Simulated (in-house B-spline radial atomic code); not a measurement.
At²⁺. Computed with a B-spline radial atomic code. Model: non-relativistic spherical atom: semilocal Troullier-Martins pseudo-atom, one channel per l, against all electrons, high spin, G0W0 and RPA with empty states to l = 8, local potential for every l without a channel, a model core (radius 0 = none) keeps its share of the functional.

The core holds an angular momentum without a channel of its own, so the local potential lets valence electrons into it.

Without relativity these are model numbers for so heavy an element.

What the tables leave out is listed at the end.

The pseudopotential gives back the lowest level of each angular momentum of its own functional in the configuration it was made in; a second state of the same l is only approximately right. Exact exchange, RPA and GW see the smooth pseudo-orbitals and miss the exchange with the core, for which the functional's share stands in. The column with an uncorrelated core keeps all orbitals and exact exchange, and so separates missing core correlation from pseudisation. Only the three outermost levels and the lowest empty one were computed. RPA here is direct RPA, with no exchange kernel, and its energies carry an (l + 1/2)⁻⁴ tail. A hybrid on a potential with a model core restores only its own semilocal share of the core's exchange.

Command:
```bash
python run_psgw.py task.json out
```
Settings (lengths in bohr, energies in hartree):
```
Z                      85
electrons              83
configuration          [Xe] 4f14 5d10 6s2 6p3
generated_in           [Xe] 4f14 5d10 6s2 6p5
functional             pbe,pbe
core_shells            12
radius_factor          1
core_correction        True
```

Time taken, with all properties: 22 s on 1 thread of Intel(R) Xeon(R) 6975P-C (Granite Rapids) (shared host).

Given: made with PBE; model core radius 0.819 bohr; local radius 1.151 bohr; mean-field start PBE.

Valence shells of the generating configuration: 5d, 6s, 6p.

Channel: s 1.936, p 2.227, d 0.961 (radii in bohr).

Computed: largest level miss in the spin-unpolarised generating configuration 0 eV; valence RPA correlation energy all-electron orbitals -0.81598 hartree; valence RPA correlation energy pseudo -1.2418 hartree; pseudo-atom RPA polarisability 15.854 bohr³.

```csv
level,occupied,mean-field all-electron (eV),mean-field pseudo minus all (eV),G0W0 all-electron (eV),G0W0 uncorrelated core minus all (eV),G0W0 pseudo minus all (eV),exchange self-energy all-electron (eV),exchange self-energy pseudo (eV)
6p up,1,-23.749,0.009,-28.411,0.063,-0.523,-18.874,-17.656
6s down,1,-30.683,0.03,-35.304,0.139,-0.668,-17.447,-14.931
6p down (empty),0,-21.436,0.017,-18.139,0.088,-0.61,-6.3712,-5.1085
```

(1) What is the all-electron RPA polarisability, core included?

Given: mean-field start PBE0.

Computed: valence RPA correlation energy pseudo -1.1855 hartree; all-electron RPA polarisability, core included 14.396 bohr³; pseudo-atom RPA polarisability 13.977 bohr³.

| level | occupied | mean-field all-electron (eV) | mean-field pseudo minus all (eV) | G0W0 all-electron (eV) | G0W0 uncorrelated core minus all (eV) | G0W0 pseudo minus all (eV) | exchange self-energy all-electron (eV) | exchange self-energy pseudo (eV) |
| --- | --- | --- | --- | --- | --- | --- | --- | --- |
| 6p up | 1 | -25.059 | -0.254 | -28.532 | 0.064 | -0.588 | -18.846 | -18.008 |
| 6s down | 1 | -31.614 | -0.047 | -35.268 | 0.142 | -0.6 | -17.277 | -14.977 |
| 6p down (empty) | 0 | -20.328 | -0.199 | -17.987 | 0.087 | -0.485 | -6.1141 | -5.1297 |

(2) What is the valence RPA correlation energy all-electron orbitals?

Results:

(1) 15.834 bohr³.

(2) -0.77357 hartree.

Among the listed levels the largest G0W0 shift of the pseudo-atom is -0.67 eV, for 6s down on the PBE start, while leaving the core uncorrelated moves that level by +0.14 eV. So pseudisation and the lost core exchange, not the missing core correlation, make the error. Not in the tables (levels of low weight, unsolved or above zero; the highest and the empty levels are kept at any weight): on PBE the G0W0 levels 6s up (pseudo minus all -0.19 eV, weights 0.26 and 0.31); on PBE0 the G0W0 levels 6s up (pseudo minus all -0.25 eV, weights 0.29 and 0.34); no Hartree-Fock pseudo-atom is run with a model core.
